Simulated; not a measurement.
Ionisation ladder of lawrencium, from Lr17+ to Lr22+. Each ion is in the ground configuration listed by NIST, and IE = E(next ion) - E(this ion). All-electron calculation, scalar-relativistic Kohn-Sham, PBE, spin-unpolarised, spherical densities, finite nucleus; Fermi nuclear charge, rms radius 5.95 fm (estimated from 0.836 A^(1/3) + 0.57 fm). Program: a radial shooting solver on a logarithmic mesh with Libxc functionals.

| species | configuration | IE, Delta-SCF (eV) | -e(HOMO) (eV) | HOMO | <r> HOMO (bohr) |
|---|---|---|---|---|---|
| Lr17+ | [Hg] 5f6 | 349.95 | 336.05 | 5f | 0.780 |
| Lr18+ | [Hg] 5f5 | ? | 364.09 | 5f | 0.768 |
| Lr19+ | [Hg] 5f4 | 407.25 | 392.76 | 5f | 0.757 |
| Lr20+ | [Hg] 5f3 | ? | 422.03 | 5f | 0.746 |
| Lr21+ | [Hg] 5f2 | ? | 451.89 | 5f | 0.736 |
| Lr22+ | [Hg] 5f1 | 510.82 | 482.33 | 5f | 0.726 |

Estimate the withheld Delta-SCF values.

Answer. Lr18+: 378.29 eV (NIST 403); Lr20+: 436.81 eV (NIST 459); Lr21+: 466.95 eV (NIST 487).

Beside tabulated values, note that spin-unpolarised runs miss the spin-polarisation part of the exchange energy of open shells, and scalar-relativistic runs lack spin-orbit coupling.

Run times: 7 timed runs behind this needed 0.17 to 4.1 s of wall time each (median 0.18 s), on one thread (processor not recorded).
